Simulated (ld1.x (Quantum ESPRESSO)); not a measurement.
Scattering properties, PAW potential for Ra (Z = 88)

Ra, PAW, made with ld1.x (Quantum ESPRESSO) 7.5 (PBEsol, fully relativistic). Core [Xe] 4f14 5d10, reference 6s2 6p6 6d0 7s2 7p0. Waves: 6s (bound): rcut 2.10, rcutus 2.65 bohr; 7s (bound): rcut 2.10, rcutus 2.65 bohr; 6p (bound): rcut 2.75, rcutus 3.65 bohr; 7p (bound, empty): rcut 2.75, rcutus 3.65 bohr; 6d (bound, empty): rcut 3.50, rcutus 3.70 bohr; 6d channel at 4.7 Ry: rcut 3.50, rcutus 3.70 bohr. Local part: all-electron potential smoothed inside 2.50 bohr (lloc = -2). Core correction: Bessel-smoothed model core, default radius (core density twice the valence density). Augmentation charge: BESSEL, radius 2.10 bohr.

Open shells are filled in proportion to 2j + 1 (rel_dist='average').

The phase is arctan(r·u′/u) with u = r·R(r), unwrapped; energies in Ry, scanned from -5 to 5 Ry. A pole is an energy at which the radial function vanishes at the test radius. The pseudo phase is shifted by a multiple of π to meet the all-electron one at the reference energy, and phase errors are pseudo minus all-electron; the curves can meet again beyond the range given. Levels narrower than the energy grid can be missing from the lists of poles.

```tsv
channel	radius (bohr)	reference energy (Ry)	poles, all-electron	poles, pseudo	unbroken range about the reference energy with phases within 0.05 rad	phase error 1 Ry above the reference energy (rad)
s	4.02	-0.24	-2.54, 0.93	-2.54, 0.88, 3.08	below 1.5	-0.009
p1/2	4.02	-0.09	-1.49, 1.61	-1.49, 1.47	-0.6 to 0.2	-0.038
p3/2	4.02	-0.07	-1.03, 2.05	-1.03, 2.39	below 2.6	+0.032
d3/2	4.02	-0.11	0.37, 3.51	0.37, 3.49	below 1.4	-0.007
d5/2	4.02	-0.09	-4.89, 0.44, 3.63	0.43, 3.61	-4.9 to 1.4	-0.009
```

The ghost test of this file was not conclusive.

Phases in the d5/2 channel:

```csv
E (Ry),all-electron,pseudo
-5.00,1.458,-1.684
-4.74,-1.687,-1.687
-4.48,-1.690,-1.690
-4.22,-1.694,-1.694
-3.96,-1.698,-1.698
-3.70,-1.703,-1.703
-3.44,-1.708,-1.708
-3.18,-1.714,-1.714
-2.92,-1.721,-1.721
-2.66,-1.728,-1.729
-2.40,-1.738,-1.738
-2.14,-1.748,-1.749
-1.88,-1.762,-1.762
-1.62,-1.779,-1.779
-1.36,-1.802,-1.802
-1.10,-1.835,-1.835
-0.84,-1.888,-1.889
-0.58,-1.991,-1.992
-0.32,-2.302,-2.303
-0.06,-3.798,-3.798
0.20,-4.542,-4.544
0.46,-4.722,-4.726
0.72,-4.819,-4.825
0.98,-4.907,-4.918
1.24,-5.026,-5.049
1.50,-5.272,-5.341
1.76,-6.080,-6.316
2.02,-7.193,-7.284
2.28,-7.538,-7.568
2.54,-7.670,-7.684
2.80,-7.741,-7.749
3.06,-7.787,-7.792
3.32,-7.821,-7.824
3.58,-7.849,-7.851
3.84,-7.874,-7.875
4.10,-7.898,-7.899
4.36,-7.924,-7.924
4.62,-7.954,-7.954
4.88,-7.993,-7.993
```

The run behind this took 4.8 s of wall time on one thread (processor not recorded).
